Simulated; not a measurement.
All-electron atom: Bk XL in [Kr] 4d10 4f12 (the NIST ground configuration). Calculated with a radial shooting solver on a logarithmic mesh with Libxc functionals: scalar-relativistic Kohn-Sham, r2SCAN, spin-unpolarised, spherical densities, finite nucleus; meta-GGA in the generalised Kohn-Sham scheme; Fermi nuclear charge, rms radius 5.82 fm (estimated from 0.836 A^(1/3) + 0.57 fm).

Normalised radial functions P(r) = r R(r), r in bohr:

```
   r/bohr * 3s, o 4d (the largest magnitude, 3.03, reaches the edge; | marks zero, & curves that meet)
0.0005831                             o   *
0.0007413                             o    *
0.0009424                             o     *
 0.001198                             o      *
 0.001535                             o      *
 0.001952                             o       *
 0.002481                             o        *
 0.003154                             o         *
 0.004009                             o         *
 0.005097                             o         *
 0.006479                             o         *
 0.008237                             o       *
  0.01056                             o    *
  0.01342                             |&
  0.01706                         *   |o
  0.02169                   *         | o
  0.02757               *             |  o
  0.03505             *               |    o
  0.04455                *            |      o
  0.05664                        *    |        o
  0.07258                             |       *  o
  0.09226                             |          o        *
   0.1173                             |       o                  *
   0.1491                             |o                       *
   0.1895                     o       |                *
    0.241             o               |        *
   0.3063           o                 |  *
   0.3894              o              |*
    0.499                     o       *
   0.6344                          o  *
   0.8064                            o*
    1.025                             &
```

3s: eigenvalue -7870.6 eV, 2 radial nodes at r = 0.0142, 0.0628 bohr, <r> = 0.136 bohr, 90 % of the charge inside 0.200 bohr. 4d: eigenvalue -2182.1 eV, 1 radial node at r = 0.152 bohr, <r> = 0.317 bohr, 90 % of the charge inside 0.465 bohr.

Timing: the run behind this took 0.18 s of wall time on one thread (processor not recorded).
